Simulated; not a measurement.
Species: Pa II. Configuration: [Rn] 5f2 7s2 (the NIST ground configuration).

Method: scalar-relativistic Kohn-Sham, PBE, spin-polarised, spherical densities, finite nucleus; open shells are filled with parallel spins first (spin-orbit coupling, left out, can overturn this in heavy ions); Fermi nuclear charge, rms radius 5.6995 fm; computed with a radial shooting solver on a logarithmic mesh with Libxc functionals.

Energy parts (eV):
total: -739888.72
kinetic: 865189.39
electron-nucleus: -1867917.61
Hartree: 275418.90
exchange-correlation: -12579.41

Orbitals (lengths in bohr, moments of r in powers of bohr; <r^-3> diverges for s and p1/2):
[
 {"orbital": "1s down", "occ.": "1", "eigenvalue (eV)": "-112895.7", "<r^2>": "0.0002701", "<r^-3>": "-"},
 {"orbital": "1s up", "occ.": "1", "eigenvalue (eV)": "-112895.7", "<r^2>": "0.0002701", "<r^-3>": "-"},
 {"orbital": "2s up", "occ.": "1", "eigenvalue (eV)": "-21028.83", "<r^2>": "0.004041", "<r^-3>": "-"},
 {"orbital": "2s down", "occ.": "1", "eigenvalue (eV)": "-21028.83", "<r^2>": "0.004041", "<r^-3>": "-"},
 {"orbital": "2p up", "occ.": "3", "eigenvalue (eV)": "-17548.78", "<r^2>": "0.003591", "<r^-3>": "45340"},
 {"orbital": "2p down", "occ.": "3", "eigenvalue (eV)": "-17548.78", "<r^2>": "0.003591", "<r^-3>": "45340"},
 {"orbital": "3s up", "occ.": "1", "eigenvalue (eV)": "-5294.581", "<r^2>": "0.02588", "<r^-3>": "-"},
 {"orbital": "3s down", "occ.": "1", "eigenvalue (eV)": "-5294.428", "<r^2>": "0.02588", "<r^-3>": "-"},
 {"orbital": "3p up", "occ.": "3", "eigenvalue (eV)": "-4325.137", "<r^2>": "0.02762", "<r^-3>": "10950"},
 {"orbital": "3p down", "occ.": "3", "eigenvalue (eV)": "-4324.979", "<r^2>": "0.02762", "<r^-3>": "10950"},
 {"orbital": "3d up", "occ.": "5", "eigenvalue (eV)": "-3466.775", "<r^2>": "0.02299", "<r^-3>": "1229"},
 {"orbital": "3d down", "occ.": "5", "eigenvalue (eV)": "-3466.654", "<r^2>": "0.02299", "<r^-3>": "1229"},
 {"orbital": "4s up", "occ.": "1", "eigenvalue (eV)": "-1344.255", "<r^2>": "0.1199", "<r^-3>": "-"},
 {"orbital": "4s down", "occ.": "1", "eigenvalue (eV)": "-1344.153", "<r^2>": "0.1199", "<r^-3>": "-"},
 {"orbital": "4p up", "occ.": "3", "eigenvalue (eV)": "-1027.223", "<r^2>": "0.1395", "<r^-3>": "2860"},
 {"orbital": "4p down", "occ.": "3", "eigenvalue (eV)": "-1027.139", "<r^2>": "0.1395", "<r^-3>": "2860"},
 {"orbital": "4d up", "occ.": "5", "eigenvalue (eV)": "-702.3128", "<r^2>": "0.1526", "<r^-3>": "291.9"},
 {"orbital": "4d down", "occ.": "5", "eigenvalue (eV)": "-702.2224", "<r^2>": "0.1526", "<r^-3>": "291.8"},
 {"orbital": "4f up", "occ.": "7", "eigenvalue (eV)": "-356.1702", "<r^2>": "0.1539", "<r^-3>": "64.74"},
 {"orbital": "4f down", "occ.": "7", "eigenvalue (eV)": "-356.0237", "<r^2>": "0.1538", "<r^-3>": "64.74"},
 {"orbital": "5s up", "occ.": "1", "eigenvalue (eV)": "-301.6373", "<r^2>": "0.5206", "<r^-3>": "-"},
 {"orbital": "5s down", "occ.": "1", "eigenvalue (eV)": "-301.1150", "<r^2>": "0.5197", "<r^-3>": "-"},
 {"orbital": "5p up", "occ.": "3", "eigenvalue (eV)": "-204.4710", "<r^2>": "0.6626", "<r^-3>": "662.8"},
 {"orbital": "5p down", "occ.": "3", "eigenvalue (eV)": "-203.7486", "<r^2>": "0.6610", "<r^-3>": "665.4"},
 {"orbital": "5d up", "occ.": "5", "eigenvalue (eV)": "-100.7913", "<r^2>": "0.9356", "<r^-3>": "54.45"},
 {"orbital": "5d down", "occ.": "5", "eigenvalue (eV)": "-99.8288", "<r^2>": "0.9325", "<r^-3>": "54.76"},
 {"orbital": "6s up", "occ.": "1", "eigenvalue (eV)": "-53.3937", "<r^2>": "2.530", "<r^-3>": "-"},
 {"orbital": "6s down", "occ.": "1", "eigenvalue (eV)": "-52.2510", "<r^2>": "2.546", "<r^-3>": "-"},
 {"orbital": "6p up", "occ.": "3", "eigenvalue (eV)": "-29.9794", "<r^2>": "3.819", "<r^-3>": "108.4"},
 {"orbital": "6p down", "occ.": "3", "eigenvalue (eV)": "-29.0580", "<r^2>": "3.874", "<r^-3>": "106.2"},
 {"orbital": "5f up", "occ.": "2", "eigenvalue (eV)": "-9.9800", "<r^2>": "2.943", "<r^-3>": "4.810"},
 {"orbital": "7s up", "occ.": "1", "eigenvalue (eV)": "-9.8314", "<r^2>": "15.62", "<r^-3>": "-"},
 {"orbital": "7s down", "occ.": "1", "eigenvalue (eV)": "-9.6084", "<r^2>": "16.01", "<r^-3>": "-"},
 {"orbital": "5f down", "occ.": "0", "eigenvalue (eV)": "-8.9334", "<r^2>": "3.095", "<r^-3>": "4.728"}
]

The highest occupied level is 7s down at -9.608 eV. For comparison, the ionisation energy in NIST's Atomic Spectra Database is 11.9 eV (semi-empirical). In exact Kohn-Sham theory the highest level is minus the ionisation energy, but local and semilocal functionals leave it too shallow, through self-interaction and a potential that decays too fast; potentials with the right tail come closer. The electron density at the nucleus is 6.298e+06 e/bohr^3 (large components only). The spin density at the nucleus is 0.23 e/bohr^3 (1s 0.03, 2s -0.35, 3s -3.34, 4s 3.31, 5s -16.13, 6s 10.17, 7s 6.54).

Cost: the run behind this needed 0.45 s of wall time on one thread (processor not recorded).
